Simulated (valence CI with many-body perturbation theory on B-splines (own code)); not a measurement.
**Mc XXXIV: electric-dipole lines**

Computed by relativistic CI+MBPT: four valence electrons over a frozen Dirac-Fock core [Xe] 4f14 5d10, radial functions for each j: 7 s, 7 p, 7 d, 7 f, 4 g, 2 h, with the one-electron correlation potential Σ1 (screened to all orders), the two-electron term Σ2, the three-electron term Σ3, Breit, model QED; selected single and double excitations, second order for the rest, scaled by the run's own slope (own B-spline code, finite nucleus).

No measured spectrum was set against this ion. As an estimate, large intervals hold to a few tenths of a per cent, small ones and those within an open d or f shell to about a per cent. The start configuration was taken from a lighter ion of the sequence.

Lines 101 to 150 of 561 in falling wavelength, among levels below 446670 cm⁻¹, chosen from the strongest by gf and those to the six lowest levels. Wavelengths and rates use the calculated energies. Electric multipoles are in the length gauge, E1 and E2 with the static RPA response of the core. Weak lines are less certain than strong ones. Lines between different terms over intervals too small for the method are left out, as are lines whose strength nearly cancels. Where a level lies close to another of its J and parity, the split of strength between their lines is uncertain. The highest levels of a list are the least certain.

Levels are named by their leading jj configuration (3d3/2^4 stands for four electrons in 3d with j = 3/2), which in mixed levels can hold well under half, so a name can repeat and another be missing. Letters in brackets count levels of one name in rising energy.

| λ vac (nm) | Upper | Lower | A (s⁻¹) | S (a.u.) |
| --- | --- | --- | --- | --- |
| 95.87 | (5f7/2^3 6s) J=7 | (5f5/2 5f7/2^3) J=8 [b] | 1.61e+05 | 1.05e-03 |
| 95.71 | (5f5/2 5f7/2^2 6s) J=3 [d] | (5f5/2 5f7/2^3) J=3 [a] | 4.59e+04 | 1.39e-04 |
| 95.43 | (5f5/2 5f7/2^2 6s) J=3 [a] | (5f5/2^2 5f7/2^2) J=4 [e] | 5.46e+04 | 1.64e-04 |
| 95.21 | (5f5/2 5f7/2 6s^2) J=2 [b] | (5f5/2 5f7/2^2 6s) J=1 [a] | 3.48e+04 | 7.42e-05 |
| 94.91 | (5f5/2 5f7/2^2 6s) J=6 [b] | (5f5/2^2 5f7/2^2) J=5 [d] | 2.91e+04 | 1.60e-04 |
| 94.88 | (5f5/2 5f7/2^3) J=5 [f] | (5f5/2^2 5f7/2 6s) J=6 [c] | 2.66e+04 | 1.24e-04 |
| 94.85 | (5f5/2 5f7/2^2 6s) J=7 [c] | (5f5/2^2 5f7/2^2) J=6 [e] | 1.59e+04 | 1.00e-04 |
| 94.33 | (5f5/2 5f7/2^2 6s) J=5 [a] | (5f5/2^2 5f7/2^2) J=4 [d] | 2.22e+04 | 1.01e-04 |
| 94.11 | (5f5/2^2 5f7/2 6s) J=6 [c] | (5f5/2^3 5f7/2) J=5 [c] | 4.38e+04 | 2.34e-04 |
| 94.06 | (5f5/2 5f7/2^2 6s) J=4 [f] | (5f5/2^2 5f7/2^2) J=4 [h] | 6.52e+04 | 2.41e-04 |
| 93.96 | (5f5/2 5f7/2^2 6s) J=5 [e] | (5f5/2 5f7/2^3) J=5 [a] | 1.70e+04 | 7.67e-05 |
| 93.85 | (5f5/2 5f7/2^2 6s) J=7 [b] | (5f5/2^2 5f7/2^2) J=8 [c] | 1.38e+05 | 8.45e-04 |
| 93.20 | (5f7/2^3 6s) J=5 [b] | (5f5/2 5f7/2^3) J=5 [d] | 4.66e+04 | 2.05e-04 |
| 93.02 | (5f7/2^3 6s) J=1 | (5f5/2 5f7/2^3) J=2 [d] | 1.18e+05 | 1.40e-04 |
| 92.99 | (5f5/2 5f7/2^3) J=3 [e] | (5f5/2^2 5f7/2 6s) J=4 [b] | 4.18e+04 | 1.16e-04 |
| 92.46 | (5f5/2 5f7/2^3) J=1 [c] | (5f5/2^2 5f7/2 6s) J=2 [c] | 7.31e+04 | 8.56e-05 |
| 92.19 | (5f5/2^2 5f7/2 6s) J=3 [d] | (5f5/2^3 5f7/2) J=3 [c] | 5.29e+04 | 1.43e-04 |
| 91.86 | (5f5/2 5f7/2^2 6s) J=6 [a] | (5f5/2^2 5f7/2^2) J=7 [b] | 1.79e+04 | 8.92e-05 |
| 91.68 | (5f5/2 5f7/2^2 6s) J=3 [e] | (5f5/2^2 5f7/2^2) J=4 [h] | 1.73e+05 | 4.61e-04 |
| 91.39 | (5f5/2^2 5f7/2 6s) J=5 [c] | (5f5/2^2 5f7/2^2) J=6 [a] | 2.78e+04 | 1.15e-04 |
| 90.80 | (5f5/2^2 5f7/2 6s) J=3 [e] | (5f5/2^2 5f7/2^2) J=2 [d] | 2.67e+04 | 6.90e-05 |
| 90.57 | (5f5/2^2 5f7/2 6s) J=4 [a] | (5f5/2^3 5f7/2) J=5 [b] | 4.08e+04 | 1.35e-04 |
| 89.84 | (5f5/2 5f7/2^2 6s) J=6 [d] | (5f5/2 5f7/2^3) J=7 [a] | 1.74e+04 | 8.09e-05 |
| 89.80 | (5f5/2 5f7/2^2 6s) J=2 [c] | (5f5/2^2 5f7/2^2) J=3 [e] | 5.52e+04 | 9.86e-05 |
| 89.62 | (5f5/2 5f7/2^2 6s) J=5 [d] | (5f5/2^2 5f7/2^2) J=6 [e] | 1.57e+05 | 6.15e-04 |
| 89.19 | (5f5/2 5f7/2^2 6s) J=5 [b] | (5f5/2^2 5f7/2^2) J=5 [d] | 4.40e+04 | 1.70e-04 |
| 88.07 | (5f5/2 5f7/2^2 6s) J=3 [c] | (5f5/2^2 5f7/2^2) J=2 [e] | 7.49e+04 | 1.77e-04 |
| 88.01 | (5f5/2 5f7/2^2 6s) J=1 [c] | (5f5/2^2 5f7/2^2) J=2 [e] | 2.65e+05 | 2.68e-04 |
| 87.63 | (5f7/2^3 6s) J=8 | (5f5/2 5f7/2^3) J=7 [b] | 1.95e+04 | 1.10e-04 |
| 87.60 | (5f5/2 5f7/2^2 6s) J=6 [d] | (5f5/2^2 5f7/2^2) J=6 [e] | 6.18e+04 | 2.67e-04 |
| 87.50 | (5f5/2 5f7/2^2 6s) J=5 [d] | (5f5/2^2 5f7/2^2) J=5 [e] | 2.30e+04 | 8.35e-05 |
| 87.49 | (5f5/2^2 5f7/2^2) J=4 [f] | (5f5/2^3 6s) J=4 | 2.48e+04 | 7.36e-05 |
| 87.22 | (5f5/2^2 5f7/2 6s) J=5 [c] | (5f5/2^3 5f7/2) J=6 [b] | 2.97e+04 | 1.07e-04 |
| 87.14 | (5f5/2 5f7/2^3) J=5 [d] | (5f5/2^2 5f7/2 6s) J=6 [a] | 3.70e+04 | 1.33e-04 |
| 86.95 | (5f5/2^2 5f7/2^2) J=4 [g] | (5f5/2^3 6s) J=5 | 3.22e+04 | 9.39e-05 |
| 86.40 | (5f7/2^3 6s) J=5 [a] | (5f5/2 5f7/2^3) J=5 [c] | 1.29e+05 | 4.53e-04 |
| 85.65 | (5f5/2 5f7/2^2 6s) J=5 [b] | (5f5/2^2 5f7/2^2) J=5 [c] | 2.19e+04 | 7.46e-05 |
| 85.06 | (5f5/2 5f7/2^2 6s) J=2 [d] | (5f5/2^2 5f7/2^2) J=2 [e] | 7.45e+04 | 1.13e-04 |
| 84.85 | (5f5/2^2 5f7/2 6s) J=4 [b] | (5f5/2^3 5f7/2) J=4 [b] | 6.05e+04 | 1.64e-04 |
| 84.56 | (5f5/2^2 5f7/2 6s) J=3 [e] | (5f5/2^2 5f7/2^2) J=4 [d] | 5.51e+04 | 1.15e-04 |
| 84.54 | (5f5/2^2 5f7/2 6s) J=5 [d] | (5f5/2^3 5f7/2) J=5 [c] | 5.30e+04 | 1.74e-04 |
| 84.00 | (5f5/2 5f7/2 6s^2) J=1 | (5f5/2 5f7/2^2 6s) J=2 [a] | 2.03e+05 | 1.78e-04 |
| 83.82 | (5f5/2 5f7/2^2 6s) J=3 [b] | (5f5/2^2 5f7/2^2) J=3 [c] | 6.89e+04 | 1.40e-04 |
| 83.76 | (5f5/2 5f7/2 6s^2) J=5 | (5f5/2^2 5f7/2 6s) J=4 [d] | 3.91e+04 | 1.25e-04 |
| 83.74 | (5f5/2 5f7/2^2 6s) J=3 [b] | (5f5/2^2 5f7/2^2) J=4 [e] | 6.86e+04 | 1.39e-04 |
| 83.58 | (5f5/2 5f7/2^3) J=6 [d] | (5f5/2^2 5f7/2 6s) J=7 [a] | 4.71e+04 | 1.76e-04 |
| 83.47 | (5f5/2 5f7/2^2 6s) J=4 [b] | (5f5/2^2 5f7/2^2) J=4 [d] | 5.35e+04 | 1.38e-04 |
| 83.31 | (5f5/2 5f7/2^2 6s) J=3 [c] | (5f5/2^2 5f7/2^2) J=3 [e] | 3.44e+04 | 6.87e-05 |
| 83.22 | (5f5/2 5f7/2^2 6s) J=4 [d] | (5f5/2^2 5f7/2^2) J=4 [f] | 7.40e+04 | 1.89e-04 |
| 82.88 | (5f5/2 5f7/2^2 6s) J=6 [b] | (5f5/2^2 5f7/2^2) J=6 [c] | 2.33e+04 | 8.52e-05 |

Time and hardware: the run behind this took 3 min (wall time) on one thread of Intel Xeon at 2.3 GHz. The host was shared with other jobs.
